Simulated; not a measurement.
Ne2+, 8 electrons, occupied as [He] 2s2 2p4.

Method: scalar-relativistic Kohn-Sham, r2SCAN, spin-polarised, spherical densities, finite nucleus; open shells are filled with parallel spins first; meta-GGA in the generalised Kohn-Sham scheme; Fermi nuclear charge, rms radius 3.0055 fm; computed with a radial shooting solver on a logarithmic mesh with Libxc functionals.

Energy parts (hartree):
| part | energy |
|---|---|
| total | -126.73483 |
| kinetic | 126.78120 |
| electron-nucleus | -293.53048 |
| Hartree | 51.30075 |
| exchange-correlation | -11.28630 |

Orbitals (lengths in bohr, moments of r in powers of bohr; <r^-3> diverges for s and p1/2; r(90%) holds 90 % of the orbital's charge):
\begin{tabular}{lrrrr}
orbital & occ. & eigenvalue (hartree) & <r^-3> & r(90%) \\ \hline
1s up & 1 & -32.69506 & - & 0.283 \\
1s down & 1 & -32.59559 & - & 0.281 \\
2s up & 1 & -3.03933 & - & 1.29 \\
2s down & 1 & -2.82180 & - & 1.33 \\
2p up & 3 & -2.13731 & 14.87 & 1.34 \\
2p down & 1 & -1.89709 & 13.91 & 1.40 \\
\end{tabular}

The highest occupied level is 2p down at -51.622 eV. For comparison, the ionisation energy in NIST's Atomic Spectra Database is 63.423 eV (measured). In exact Kohn-Sham theory the highest level is minus the ionisation energy, but local and semilocal functionals leave it too shallow, through self-interaction and a potential that decays too fast; potentials with the right tail come closer. The density falls to 0.001 e/bohr^3 at r = 2.36 bohr. The spin density at the nucleus is 0.012 e/bohr^3 (1s -1.325, 2s 1.337). Summed over all electrons, <r^2> = 4.986 bohr^2, which gives a Langevin (diamagnetic) susceptibility term of -3.95 x 10^-6 cm^3/mol. Spin moment in Bohr magnetons: 2.

Run time: the calculation behind this took 0.1 s of wall time on one thread (processor not recorded).
